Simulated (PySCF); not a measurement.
PySCF input for CH₄BrFO₂Si, SMILES CO[Si](O)(F)Br, PBE/def2-TZVP. The structure is a stationary point at B3LYP-D3(BJ)/def2-SVP. One conformer was computed; it need not be the lowest.

```python
import numpy as np
from pyscf import gto, scf, dft, lo
from pyscf.data import radii
from pyscf.prop.polarizability import rks as pol

mol = gto.M(
    atom='''
    C    -2.24878580   -0.10746404   -1.41104218
    O    -1.25200262    0.83019434   -1.04886912
    Si    0.25495872    0.50749674   -0.53258912
    O     1.11284891   -0.22212126   -1.72388821
    F     0.91928793    1.91268632   -0.12020632
    Br    0.23923890   -0.76779558    1.29190367
    H    -1.93118817   -0.71422981   -2.27579852
    H    -2.48559399   -0.78282373   -0.57084516
    H    -3.15789013    0.44774081   -1.68316317
    H     1.96424219   -0.61677346   -1.50040517
    ''',
    basis='def2-TZVP',
    charge=0,
    spin=0,
    max_memory=1600,
    verbose=4,
)
mf = dft.RKS(mol, xc='pbe').density_fit(auxbasis='def2-universal-jkfit')
mf.grids.level = 3
mf.conv_tol = 1e-10
mf.max_cycle = 100
mf.kernel()
mf.analyze()

dm = mf.make_rdm1()
dma, dmb = (dm[0], dm[1]) if dm.ndim == 3 else (dm / 2, dm / 2)
S, Zs, sl = mol.intor('int1e_ovlp'), mol.atom_charges(), mol.aoslice_by_atom()[:, 2:]
def atom_sum(d, blocks=sl):
    return np.array([d[p0:p1].sum() for p0, p1 in blocks])
pop = {'Mulliken': (atom_sum(np.diag(dma @ S)), atom_sum(np.diag(dmb @ S)))}
for name, c in (('lowdin', lo.orth_ao(mol, 'lowdin', pre_orth_ao=None)), ('meta_lowdin', lo.orth_ao(mol, 'meta_lowdin'))):
    c = S @ c
    pop[name] = (atom_sum(np.diag(c.T @ dma @ c)), atom_sum(np.diag(c.T @ dmb @ c)))
orbo = mf.mo_coeff[:, mf.mo_occ > 0]
c = S @ lo.vec_lowdin(lo.iao.iao(mol, orbo), S)
ref = lo.iao.reference_mol(mol).aoslice_by_atom()[:, 2:]
pop['IAO'] = (atom_sum(np.diag(c.T @ dma @ c), ref), atom_sum(np.diag(c.T @ dmb @ c), ref))
for name, (a, b) in pop.items():
    print(name, 'charges', (Zs - a - b).round(4), 'spin', (a - b).round(4))
PS, RS = (dma + dmb) @ S, (dma - dmb) @ S
mayer = np.array([[(PS[a:b, c:d] * PS[c:d, a:b].T + RS[a:b, c:d] * RS[c:d, a:b].T).sum() for c, d in sl] for a, b in sl])
c = S @ lo.orth_ao(mol, 'lowdin', pre_orth_ao=None)
wa, wb = c.T @ dma @ c, c.T @ dmb @ c
wiberg = np.array([[2 * (wa[a:b, e:f]**2 + wb[a:b, e:f]**2).sum() for e, f in sl] for a, b in sl])
for i in range(mol.natm):
    for j in range(i):
        if max(mayer[i, j], wiberg[i, j]) > 0.1:
            print(f'bond order {mol.atom_symbol(j)}{j + 1}-{mol.atom_symbol(i)}{i + 1}: Mayer {mayer[i, j]:.3f}, Wiberg (Lowdin) {wiberg[i, j]:.3f}')
# multipoles about the centre of nuclear charge
Zn = np.array([gto.charge(mol.atom_pure_symbol(i)) for i in range(mol.natm)])
O = Zn @ mol.atom_coords() / Zn.sum()
R = mol.atom_coords() - O
with mol.with_common_orig(O):
    r, rr = mol.intor('int1e_r'), mol.intor('int1e_rr').reshape(3, 3, mol.nao, mol.nao)
dip = (Zs @ R - np.einsum('xij,ij->x', r, dma + dmb)) * 2.541746473
q2 = np.einsum('a,ax,ay->xy', Zs, R, R) - np.einsum('xyij,ij->xy', rr, dma + dmb)
quad = (1.5 * q2 - 0.5 * np.trace(q2) * np.eye(3)) * 1.3450342
print('dipole / D', dip.round(4), 'traceless quadrupole (Buckingham) / D A', quad.round(4))
# charges fitted to the electrostatic potential on shells of 1.4 to 2.0 van der Waals radii
rv = radii.VDW[Zn]
leb = dft.LebedevGrid.MakeAngularGrid(50)[:, :3]
pts = np.vstack([p for s in (1.4, 1.6, 1.8, 2.0) for i in range(mol.natm) for p in [mol.atom_coord(i) + s * rv[i] * leb]
                 for p in [p[(np.linalg.norm(p[:, None] - mol.atom_coords(), axis=2) >= s * rv - 1e-6).all(1)]]])
A = 1 / np.linalg.norm(pts[:, None] - mol.atom_coords(), axis=2)
V = A @ Zs - np.hstack([np.einsum('gij,ij->g', mol.intor('int1e_grids', grids=p), dma + dmb) for p in np.array_split(pts, 40)])
n = mol.natm
esp = np.linalg.solve(np.block([[A.T @ A, np.ones((n, 1))], [np.ones((1, n)), np.zeros((1, 1))]]), np.r_[A.T @ V, mol.charge])[:n]
print('ESP charges', esp.round(4))
p = pol.Polarizability(mf)
p.max_cycle_cphf = 60
try:
    alpha = p.polarizability()
except RuntimeError as err:
    print('polarisability failed:', err)
```

Log of the run:

```
PySCF version 2.14.0

[INPUT] verbose = 4
[INPUT] num. atoms = 10
[INPUT] num. electrons = 84
[INPUT] charge = 0
[INPUT] spin (= nelec alpha-beta = 2S) = 0
[INPUT] symmetry False subgroup None
[INPUT] Mole.unit = angstrom
[INPUT] Symbol           X                Y                Z      unit          X                Y                Z       unit  Magmom
[INPUT]  1 C     -2.248785800000  -0.107464040000  -1.411042180000 AA   -4.249589274811  -0.203077603839  -2.666483270409 Bohr   0.0
[INPUT]  2 O     -1.252002620000   0.830194340000  -1.048869120000 AA   -2.365942059038   1.568839932764  -1.982075377314 Bohr   0.0
[INPUT]  3 Si     0.254958720000   0.507496740000  -0.532589120000 AA    0.481802153870   0.959029847710  -1.006447573723 Bohr   0.0
[INPUT]  4 O      1.112848910000  -0.222121260000  -1.723888210000 AA    2.102979657921  -0.419748347843  -3.257676586267 Bohr   0.0
[INPUT]  5 F      0.919287930000   1.912686320000  -0.120206320000 AA    1.737202417318   3.614453307002  -0.227157023242 Bohr   0.0
[INPUT]  6 Br     0.239238900000  -0.767795580000   1.291903670000 AA    0.452095999342  -1.450923365852   2.441344115620 Bohr   0.0
[INPUT]  7 H     -1.931188170000  -0.714229810000  -2.275798520000 AA   -3.649416736300  -1.349698730900  -4.300635917491 Bohr   0.0
[INPUT]  8 H     -2.485593990000  -0.782823730000  -0.570845160000 AA   -4.697091897965  -1.479322453510  -1.078741011934 Bohr   0.0
[INPUT]  9 H     -3.157890130000   0.447740810000  -1.683163170000 AA   -5.967547477167   0.846107505691  -3.180717414255 Bohr   0.0
[INPUT] 10 H      1.964242190000  -0.616773460000  -1.500405170000 AA    3.711879781416  -1.165532920300  -2.835354847181 Bohr   0.0

nuclear repulsion = 557.687622211762
number of shells = 89
number of NR pGTOs = 382
number of NR cGTOs = 233
basis = def2-TZVP
ecp = {}


[settings echo left out]
init E= -3153.41654663854
  HOMO = -0.307864504456444  LUMO = -0.0635796392042209  gap/eV = 6.64733
[...]
MO #209 energy= 6.43859269904713   occ= 0
MO #210 energy= 6.51024931069283   occ= 0
MO #211 energy= 6.63180879665134   occ= 0
MO #212 energy= 6.69237440703362   occ= 0
MO #213 energy= 6.72248474093093   occ= 0
MO #214 energy= 6.72986290262229   occ= 0
MO #215 energy= 6.73733858082843   occ= 0
MO #216 energy= 6.76491126916779   occ= 0
MO #217 energy= 6.79741963544673   occ= 0
MO #218 energy= 6.80183114870367   occ= 0
MO #219 energy= 6.87232020010236   occ= 0
MO #220 energy= 6.93118722536726   occ= 0
MO #221 energy= 7.05594333071944   occ= 0
MO #222 energy= 7.13415592959299   occ= 0
MO #223 energy= 7.32297170679402   occ= 0
MO #224 energy= 8.17444901205494   occ= 0
MO #225 energy= 8.18603368953559   occ= 0
MO #226 energy= 8.42435752455802   occ= 0
MO #227 energy= 8.44486488439818   occ= 0
MO #228 energy= 8.61578360273334   occ= 0
MO #229 energy= 11.4460856523143   occ= 0
MO #230 energy= 22.0120042894464   occ= 0
MO #231 energy= 43.0956534399264   occ= 0
MO #232 energy= 43.3811641846898   occ= 0
MO #233 energy= 56.4428208968256   occ= 0
 ** Mulliken pop on meta-lowdin orthogonal AOs  **
 ** Mulliken pop  **
pop of  0 C 1s            1.99985
pop of  0 C 2s            1.02327
pop of  0 C 3s            0.00339
pop of  0 C 4s            0.00124
pop of  0 C 5s            0.00009
pop of  0 C 2px           0.96203
pop of  0 C 2py           0.98858
pop of  0 C 2pz           1.12622
pop of  0 C 3px           0.00373
pop of  0 C 3py           0.00549
pop of  0 C 3pz           0.00342
pop of  0 C 4px           0.00061
pop of  0 C 4py           0.00037
pop of  0 C 4pz           0.00043
pop of  0 C 3dxy          0.00191
pop of  0 C 3dyz          0.00202
pop of  0 C 3dz^2         0.00139
pop of  0 C 3dxz          0.00193
pop of  0 C 3dx2-y2       0.00219
pop of  0 C 4dxy          0.00017
pop of  0 C 4dyz          0.00015
pop of  0 C 4dz^2         0.00008
pop of  0 C 4dxz          0.00011
pop of  0 C 4dx2-y2       0.00019
pop of  0 C 4f-3          0.00042
pop of  0 C 4f-2          0.00066
pop of  0 C 4f-1          0.00087
pop of  0 C 4f+0          0.00005
pop of  0 C 4f+1          0.00004
pop of  0 C 4f+2          0.00007
pop of  0 C 4f+3          0.00006
pop of  1 O 1s            1.99993
pop of  1 O 2s            1.60446
pop of  1 O 3s            0.00315
pop of  1 O 4s            0.00097
pop of  1 O 5s            0.00011
pop of  1 O 2px           1.48567
pop of  1 O 2py           1.66286
pop of  1 O 2pz           1.78819
pop of  1 O 3px           0.00340
pop of  1 O 3py           0.00392
pop of  1 O 3pz           0.00506
pop of  1 O 4px           0.00138
pop of  1 O 4py           0.00040
pop of  1 O 4pz           0.00050
pop of  1 O 3dxy          0.00319
pop of  1 O 3dyz          0.00165
pop of  1 O 3dz^2         0.00193
pop of  1 O 3dxz          0.00168
pop of  1 O 3dx2-y2       0.00246
pop of  1 O 4dxy          0.00035
pop of  1 O 4dyz          0.00017
pop of  1 O 4dz^2         0.00030
pop of  1 O 4dxz          0.00034
pop of  1 O 4dx2-y2       0.00030
pop of  1 O 4f-3          0.00022
pop of  1 O 4f-2          0.00015
pop of  1 O 4f-1          0.00005
pop of  1 O 4f+0          0.00018
pop of  1 O 4f+1          0.00027
pop of  1 O 4f+2          0.00019
pop of  1 O 4f+3          0.00022
pop of  2 Si 1s           1.99998
pop of  2 Si 2s           1.99959
pop of  2 Si 3s           0.77181
pop of  2 Si 4s           0.00964
pop of  2 Si 5s           0.00070
pop of  2 Si 2px          1.99981
pop of  2 Si 2py          1.99981
pop of  2 Si 2pz          1.99981
pop of  2 Si 3px          0.53135
pop of  2 Si 3py          0.52150
pop of  2 Si 3pz          0.57449
pop of  2 Si 4px          0.01020
pop of  2 Si 4py          0.01366
pop of  2 Si 4pz          0.01539
pop of  2 Si 5px          0.00279
pop of  2 Si 5py          0.00229
pop of  2 Si 5pz          0.00168
pop of  2 Si 6px          0.00031
pop of  2 Si 6py          0.00021
pop of  2 Si 6pz          0.00016
pop of  2 Si 3dxy         0.01522
pop of  2 Si 3dyz         0.01653
pop of  2 Si 3dz^2        0.01494
pop of  2 Si 3dxz         0.01765
pop of  2 Si 3dx2-y2      0.01732
pop of  2 Si 4dxy         0.00454
pop of  2 Si 4dyz         0.00503
pop of  2 Si 4dz^2        0.00394
pop of  2 Si 4dxz         0.00407
pop of  2 Si 4dx2-y2      0.00421
pop of  2 Si 4f-3         0.00152
pop of  2 Si 4f-2         0.00111
pop of  2 Si 4f-1         0.00134
pop of  2 Si 4f+0         0.00092
pop of  2 Si 4f+1         0.00082
pop of  2 Si 4f+2         0.00174
pop of  2 Si 4f+3         0.00077
pop of  3 O 1s            1.99993
pop of  3 O 2s            1.63734
pop of  3 O 3s            0.00356
pop of  3 O 4s            0.00121
pop of  3 O 5s            0.00014
pop of  3 O 2px           1.51714
pop of  3 O 2py           1.76562
pop of  3 O 2pz           1.76319
pop of  3 O 3px           0.00431
pop of  3 O 3py           0.00460
pop of  3 O 3pz           0.00331
pop of  3 O 4px           0.00061
pop of  3 O 4py           0.00057
pop of  3 O 4pz           0.00123
pop of  3 O 3dxy          0.00151
pop of  3 O 3dyz          0.00340
pop of  3 O 3dz^2         0.00339
pop of  3 O 3dxz          0.00371
pop of  3 O 3dx2-y2       0.00118
pop of  3 O 4dxy          0.00019
pop of  3 O 4dyz          0.00046
pop of  3 O 4dz^2         0.00043
pop of  3 O 4dxz          0.00044
pop of  3 O 4dx2-y2       0.00015
pop of  3 O 4f-3          0.00042
pop of  3 O 4f-2          0.00026
pop of  3 O 4f-1          0.00011
pop of  3 O 4f+0          0.00004
pop of  3 O 4f+1          0.00017
pop of  3 O 4f+2          0.00010
pop of  3 O 4f+3          0.00021
pop of  4 F 1s            1.99995
pop of  4 F 2s            1.84661
pop of  4 F 3s            0.00295
pop of  4 F 4s            0.00053
pop of  4 F 5s            0.00008
pop of  4 F 2px           1.88918
pop of  4 F 2py           1.80322
pop of  4 F 2pz           1.90776
pop of  4 F 3px           0.00192
pop of  4 F 3py           0.00089
pop of  4 F 3pz           0.00198
pop of  4 F 4px           0.00034
pop of  4 F 4py           0.00102
pop of  4 F 4pz           0.00025
pop of  4 F 3dxy          0.00281
pop of  4 F 3dyz          0.00207
pop of  4 F 3dz^2         0.00118
pop of  4 F 3dxz          0.00059
pop of  4 F 3dx2-y2       0.00244
pop of  4 F 4dxy          0.00052
pop of  4 F 4dyz          0.00037
pop of  4 F 4dz^2         0.00022
pop of  4 F 4dxz          0.00011
pop of  4 F 4dx2-y2       0.00045
pop of  4 F 4f-3          0.00006
pop of  4 F 4f-2          0.00005
pop of  4 F 4f-1          0.00005
pop of  4 F 4f+0          0.00003
pop of  4 F 4f+1          0.00001
pop of  4 F 4f+2          0.00004
pop of  4 F 4f+3          0.00010
pop of  5 Br 1s           1.99997
pop of  5 Br 2s           1.99923
pop of  5 Br 3s           1.99857
pop of  5 Br 4s           1.91310
pop of  5 Br 5s           0.00211
pop of  5 Br 6s           0.00188
pop of  5 Br 2px          1.99998
pop of  5 Br 2py          1.99998
pop of  5 Br 2pz          1.99998
pop of  5 Br 3px          1.99974
pop of  5 Br 3py          1.99971
pop of  5 Br 3pz          1.99968
pop of  5 Br 4px          1.91856
pop of  5 Br 4py          1.77816
pop of  5 Br 4pz          1.63112
pop of  5 Br 5px          0.00111
pop of  5 Br 5py          0.00151
pop of  5 Br 5pz          0.00191
pop of  5 Br 6px          0.00025
pop of  5 Br 6py          0.00055
pop of  5 Br 6pz          0.00078
pop of  5 Br 3dxy         1.99988
pop of  5 Br 3dyz         1.99986
pop of  5 Br 3dz^2        1.99986
pop of  5 Br 3dxz         1.99987
pop of  5 Br 3dx2-y2      1.99988
pop of  5 Br 4dxy         0.00137
pop of  5 Br 4dyz         0.00774
pop of  5 Br 4dz^2        0.00511
pop of  5 Br 4dxz         0.00290
pop of  5 Br 4dx2-y2      0.00168
pop of  5 Br 5dxy         0.00033
pop of  5 Br 5dyz         0.00042
pop of  5 Br 5dz^2        0.00051
pop of  5 Br 5dxz         0.00050
pop of  5 Br 5dx2-y2      0.00022
pop of  5 Br 6dxy         0.00002
pop of  5 Br 6dyz         0.00008
pop of  5 Br 6dz^2        0.00005
pop of  5 Br 6dxz         0.00002
pop of  5 Br 6dx2-y2      0.00002
pop of  5 Br 4f-3         0.00008
pop of  5 Br 4f-2         0.00030
pop of  5 Br 4f-1         0.00106
pop of  5 Br 4f+0         0.00038
pop of  5 Br 4f+1         0.00021
pop of  5 Br 4f+2         0.00051
pop of  5 Br 4f+3         0.00006
pop of  6 H 1s            0.87494
pop of  6 H 2s            0.00467
pop of  6 H 3s            0.00279
pop of  6 H 2px           0.00024
pop of  6 H 2py           0.00027
pop of  6 H 2pz           0.00052
pop of  7 H 1s            0.87659
pop of  7 H 2s            0.00457
pop of  7 H 3s            0.00279
pop of  7 H 2px           0.00017
pop of  7 H 2py           0.00032
pop of  7 H 2pz           0.00055
pop of  8 H 1s            0.85926
pop of  8 H 2s            0.00498
pop of  8 H 3s            0.00281
pop of  8 H 2px           0.00047
pop of  8 H 2py           0.00029
pop of  8 H 2pz           0.00010
pop of  9 H 1s            0.61751
pop of  9 H 2s            0.00723
pop of  9 H 3s            0.00640
pop of  9 H 2px           0.00081
pop of  9 H 2py           0.00133
pop of  9 H 2pz           0.00136
 [note: PySCF takes these on meta-Lowdin orbitals]
 ** Mulliken atomic charges  **
charge of    0C =     -0.13104
charge of    1O =     -0.57366
charge of    2Si =      1.43316
charge of    3O =     -0.71892
charge of    4F =     -0.46776
charge of    5Br =     -0.27079
charge of    6H =      0.11657
charge of    7H =      0.11502
charge of    8H =      0.13209
charge of    9H =      0.36535
Dipole moment(X, Y, Z, Debye): -0.19816, -1.81413, -0.85782
Mulliken charges [-0.2198 -0.262   0.6777 -0.4482 -0.2542 -0.2079  0.1295  0.1264  0.1354
  0.3232] spin [0. 0. 0. 0. 0. 0. 0. 0. 0. 0.]
lowdin charges [-0.3565  0.1218 -0.4699 -0.0645  0.0495  0.1976  0.1115  0.1086  0.1154
  0.1865] spin [0. 0. 0. 0. 0. 0. 0. 0. 0. 0.]
meta_lowdin charges [-0.131  -0.5737  1.4332 -0.7189 -0.4678 -0.2708  0.1166  0.115   0.1321
  0.3653] spin [0. 0. 0. 0. 0. 0. 0. 0. 0. 0.]
IAO charges [-0.2148 -0.6117  1.5357 -0.7689 -0.5035 -0.27    0.1444  0.1423  0.1623
  0.3842] spin [0. 0. 0. 0. 0. 0. 0. 0. 0. 0.]
bond order C1-O2: Mayer 0.948, Wiberg (Lowdin) 1.493
bond order C1-Si3: Mayer 0.057, Wiberg (Lowdin) 0.199
bond order O2-Si3: Mayer 1.289, Wiberg (Lowdin) 1.617
bond order Si3-O4: Mayer 1.284, Wiberg (Lowdin) 1.721
bond order Si3-F5: Mayer 1.198, Wiberg (Lowdin) 1.732
bond order Si3-Br6: Mayer 1.120, Wiberg (Lowdin) 1.713
bond order C1-H7: Mayer 0.964, Wiberg (Lowdin) 0.937
bond order C1-H8: Mayer 0.960, Wiberg (Lowdin) 0.935
bond order C1-H9: Mayer 0.964, Wiberg (Lowdin) 0.938
bond order Si3-H10: Mayer 0.034, Wiberg (Lowdin) 0.109
bond order O4-H10: Mayer 0.868, Wiberg (Lowdin) 1.006
dipole / D [-0.1982 -1.8141 -0.8578] traceless quadrupole (Buckingham) / D A [[ 9.5546 -1.9527  0.7268]
 [-1.9527 -6.4295  1.8731]
 [ 0.7268  1.8731 -3.1251]]
ESP charges [-0.3408 -0.107   0.3873 -0.4865 -0.1758 -0.1138  0.1574  0.1257  0.154
  0.3995]
Isotropic polarizability 61.9309888078
Polarizability anisotropy 9.34533261473
 [note: PySCF takes this from the diagonal elements only, so it depends on the axes; with the off-diagonal ones (xy -0.05, xz 3.64, yz -5.90 bohr^3) the rotationally invariant anisotropy is considerably larger]
```

The calculation finished and met its thresholds.
